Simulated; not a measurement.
`CC(C)(C)[O][Ga]([F])[Cl]` + `[OH][Ge][Cl]` → `CC(C)(C)[O][Ge][Cl]` + `[OH][Ga]([F])[Cl]`  (substitution at a C–O bond)

Program: an electronic-structure code. Geometries: PBE0-D4/def2-TZVP. ΔE: electronic, gas phase. CCSD(T)/CBS adds triple-zeta CCSD(T) − MP2 to the extrapolated MP2 energy (def2 sets, frozen cores). Functionals use def2-TZVPP. B3LYP here is the variant with VWN-RPA as its local correlation; programs differ in this. For Ga, Ge outer-core shells are correlated without core-valence functions, which leaves a few kJ/mol of doubt a bond. Scalar relativity is left out up to krypton. Each species was taken in one conformer, which may not be the lowest.

`CC(C)(C)[O][Ga]([F])[Cl]`:

Z-matrix (Å, degrees):
```
C
C 1 1.521
H 1 1.092 2 110.9
H 1 1.094 2 110.8 3 -119.4
H 1 1.092 2 110.2 3 119.9
C 2 1.521 1 110.8 3 62.7
C 2 1.520 1 110.7 3 -60.6
O 2 1.434 1 109.6 3 -176.2
H 6 1.092 2 110.9 1 -62.6
H 6 1.092 2 110.2 1 177.5
H 6 1.094 2 110.8 1 56.8
H 7 1.092 2 110.2 1 -58.6
H 7 1.092 2 110.7 1 61.7
H 7 1.092 2 110.2 1 -178.1
Ga 8 1.756 2 124.0 1 -61.0
F 15 1.747 8 122.1 2 -0.1
Cl 15 2.107 8 120.9 2 179.9
```

`[OH][Ge][Cl]`:

Cartesian coordinates in Å:
```
O 0.821 -0.594 0.555
Ge 0.297 -0.292 -1.110
Cl -1.415 1.040 -0.677
H 0.297 -0.154 1.233
```

`CC(C)(C)[O][Ge][Cl]`:

Cartesian coordinates in Å:
```
C 1.337 -0.448 -0.103
C -0.023 0.175 0.167
C -0.881 0.196 -1.089
C 0.135 1.578 0.729
O -0.695 -0.575 1.189
Ge -1.312 -2.182 1.527
Cl -0.841 -3.361 -0.305
H 1.922 -0.489 0.818
H 1.889 0.152 -0.831
H 1.233 -1.458 -0.500
H -0.414 0.822 -1.853
H -1.866 0.610 -0.865
H -1.003 -0.808 -1.495
H 0.721 1.555 1.649
H -0.843 2.009 0.953
H 0.643 2.225 0.009
```

`[OH][Ga]([F])[Cl]`:

Z-matrix (Å, degrees):
```
Ga
O 1 1.761
Cl 1 2.115 2 124.1
F 1 1.733 2 117.4 3 180.0
H 2 0.961 1 113.2 3 0.0
```

```csv
level,ΔE (kJ/mol),difference from CCSD(T)/CBS
PBE-D4,5.3,-0.3
revPBE-D4,4.0,-1.6
BHLYP-D4,5.4,-0.2
r2SCAN,8.1,2.5
B3LYP,6.7,1.1
CAM-B3LYP,7.8,2.2
LC-ωPBE,9.2,3.6
HF/def2-QZVPP,7.5,1.9
SCS-MP2/def2-QZVPP,4.1,-1.5
CCSD/CBS(def2),6.7,1.1
CCSD(T)/CBS,5.6,0
```

Largest T1 diagnostic among the species: 0.014.

Leaving LDA and LC-ωPBE aside and taking each functional with its dispersion term where it has one, the values, not all of them listed here, spread over 5.5 kJ/mol, from BLYP-D4 to B97M-V.

CCSD(T)/CBS has its own doubt, a few kJ/mol and more with outer-core shells, so smaller differences from it don't rank the levels.

Wall-clock times of runs on species here (4 to 17 atoms): PBE-D4/def2-TZVPP single point (4 runs), 2.4 to 12 s each on 2 to 4 threads, plus one NVIDIA H100 GPU for 2 of the runs; revPBE-D4/def2-TZVPP single point (4 runs), 2 to 11 s each on 2 to 4 threads, plus one NVIDIA H100 GPU for 2 of the runs; CCSD(T)/def2-QZVPP single point, 10 s on one NVIDIA H100 GPU, with 2 threads; PBE0-D4/def2-TZVP vibrational analysis (3 runs), 82 s to 2.3 min each on 2 to 4 threads, plus one NVIDIA H100 GPU for one of the runs. The processor was AMD EPYC 7R13 (where recorded). Some hosts and some GPUs were shared, so the times are rough. The program was a development build.
